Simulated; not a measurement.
Values are calculated unless marked as measured or tabulated.
All-electron atom: Am IV in [Rn] 5f6.

Level of theory: non-relativistic Kohn-Sham, PBEsol, spin-polarised, spherical densities, point nucleus; open shells are filled with parallel spins first (spin-orbit coupling, left out, can overturn this in heavy ions); relativity is left out, which matters for an element this heavy (a radial shooting solver on a logarithmic mesh with Libxc functionals).

Energy parts (eV):
total: -753571.35
kinetic: 753412.70
electron-nucleus: -1785573.71
Hartree: 290910.66
exchange-correlation: -12320.99

Orbitals (lengths in bohr, moments of r in powers of bohr; r(max) is where P^2 peaks; r(90%) holds 90 % of the orbital's charge):
[
 {"orbital": "1s down", "occ.": "1", "eigenvalue (eV)": "-107381.4", "<r^4>": "2.881e-07", "r(max)": "0.01057", "r(90%)": "0.0283"},
 {"orbital": "1s up", "occ.": "1", "eigenvalue (eV)": "-107381.4", "<r^4>": "2.881e-07", "r(max)": "0.01057", "r(90%)": "0.0283"},
 {"orbital": "2s up", "occ.": "1", "eigenvalue (eV)": "-18766.55", "<r^4>": "0.00004485", "r(max)": "0.05714", "r(90%)": "0.102"},
 {"orbital": "2s down", "occ.": "1", "eigenvalue (eV)": "-18766.47", "<r^4>": "0.00004485", "r(max)": "0.05714", "r(90%)": "0.102"},
 {"orbital": "2p up", "occ.": "3", "eigenvalue (eV)": "-18178.95", "<r^4>": "0.00002774", "r(max)": "0.04420", "r(90%)": "0.0904"},
 {"orbital": "2p down", "occ.": "3", "eigenvalue (eV)": "-18178.90", "<r^4>": "0.00002774", "r(max)": "0.04419", "r(90%)": "0.0904"},
 {"orbital": "3s up", "occ.": "1", "eigenvalue (eV)": "-4797.101", "<r^4>": "0.001428", "r(max)": "0.1541", "r(90%)": "0.240"},
 {"orbital": "3s down", "occ.": "1", "eigenvalue (eV)": "-4796.139", "<r^4>": "0.001428", "r(max)": "0.1541", "r(90%)": "0.240"},
 {"orbital": "3p up", "occ.": "3", "eigenvalue (eV)": "-4507.357", "<r^4>": "0.001235", "r(max)": "0.1443", "r(90%)": "0.233"},
 {"orbital": "3p down", "occ.": "3", "eigenvalue (eV)": "-4506.470", "<r^4>": "0.001234", "r(max)": "0.1443", "r(90%)": "0.233"},
 {"orbital": "3d up", "occ.": "5", "eigenvalue (eV)": "-3965.490", "<r^4>": "0.0007825", "r(max)": "0.1123", "r(90%)": "0.208"},
 {"orbital": "3d down", "occ.": "5", "eigenvalue (eV)": "-3964.829", "<r^4>": "0.0007823", "r(max)": "0.1123", "r(90%)": "0.208"},
 {"orbital": "4s up", "occ.": "1", "eigenvalue (eV)": "-1247.585", "<r^4>": "0.02702", "r(max)": "0.3348", "r(90%)": "0.499"},
 {"orbital": "4s down", "occ.": "1", "eigenvalue (eV)": "-1247.165", "<r^4>": "0.02699", "r(max)": "0.3348", "r(90%)": "0.498"},
 {"orbital": "4p up", "occ.": "3", "eigenvalue (eV)": "-1112.351", "<r^4>": "0.02760", "r(max)": "0.3311", "r(90%)": "0.502"},
 {"orbital": "4p down", "occ.": "3", "eigenvalue (eV)": "-1111.906", "<r^4>": "0.02756", "r(max)": "0.3311", "r(90%)": "0.502"},
 {"orbital": "4d up", "occ.": "5", "eigenvalue (eV)": "-859.6791", "<r^4>": "0.02820", "r(max)": "0.3180", "r(90%)": "0.507"},
 {"orbital": "4d down", "occ.": "5", "eigenvalue (eV)": "-859.1577", "<r^4>": "0.02814", "r(max)": "0.3181", "r(90%)": "0.507"},
 {"orbital": "4f up", "occ.": "7", "eigenvalue (eV)": "-508.3751", "<r^4>": "0.02750", "r(max)": "0.2679", "r(90%)": "0.505"},
 {"orbital": "4f down", "occ.": "7", "eigenvalue (eV)": "-507.5909", "<r^4>": "0.02740", "r(max)": "0.2680", "r(90%)": "0.505"},
 {"orbital": "5s up", "occ.": "1", "eigenvalue (eV)": "-292.9655", "<r^4>": "0.4612", "r(max)": "0.6829", "r(90%)": "1.01"},
 {"orbital": "5s down", "occ.": "1", "eigenvalue (eV)": "-289.6274", "<r^4>": "0.4571", "r(max)": "0.6816", "r(90%)": "1.01"},
 {"orbital": "5p up", "occ.": "3", "eigenvalue (eV)": "-239.5562", "<r^4>": "0.5530", "r(max)": "0.7020", "r(90%)": "1.06"},
 {"orbital": "5p down", "occ.": "3", "eigenvalue (eV)": "-236.0594", "<r^4>": "0.5480", "r(max)": "0.7005", "r(90%)": "1.06"},
 {"orbital": "5d up", "occ.": "5", "eigenvalue (eV)": "-145.6130", "<r^4>": "0.8800", "r(max)": "0.7495", "r(90%)": "1.19"},
 {"orbital": "5d down", "occ.": "5", "eigenvalue (eV)": "-141.8206", "<r^4>": "0.8765", "r(max)": "0.7472", "r(90%)": "1.19"},
 {"orbital": "6s up", "occ.": "1", "eigenvalue (eV)": "-62.3023", "<r^4>": "10.93", "r(max)": "1.451", "r(90%)": "2.23"},
 {"orbital": "6s down", "occ.": "1", "eigenvalue (eV)": "-59.7881", "<r^4>": "11.68", "r(max)": "1.466", "r(90%)": "2.27"},
 {"orbital": "6p up", "occ.": "3", "eigenvalue (eV)": "-46.9023", "<r^4>": "17.04", "r(max)": "1.580", "r(90%)": "2.50"},
 {"orbital": "6p down", "occ.": "3", "eigenvalue (eV)": "-44.8956", "<r^4>": "18.51", "r(max)": "1.603", "r(90%)": "2.55"},
 {"orbital": "5f up", "occ.": "6", "eigenvalue (eV)": "-37.8787", "<r^4>": "4.402", "r(max)": "0.9024", "r(90%)": "1.77"},
 {"orbital": "5f down", "occ.": "0", "eigenvalue (eV)": "-34.1618", "<r^4>": "5.073", "r(max)": "0.9001", "r(90%)": "1.83"}
]

The highest occupied level is 5f up at -37.879 eV. The density falls to 0.001 e/bohr^3 at r = 3.52 bohr. Spin moment in Bohr magnetons: 6. The spin density at the nucleus is -0.125 e/bohr^3 (1s 0.004, 2s -0.402, 3s -0.863, 4s 0.024, 5s -3.988, 6s 5.100). Summed over all electrons, <r^2> = 53.06 bohr^2, which gives a Langevin (diamagnetic) susceptibility term of -42 x 10^-6 cm^3/mol. Virial ratio -V/T = 2.00021.

Run time: the run behind this took 0.27 s on one thread (processor not recorded).
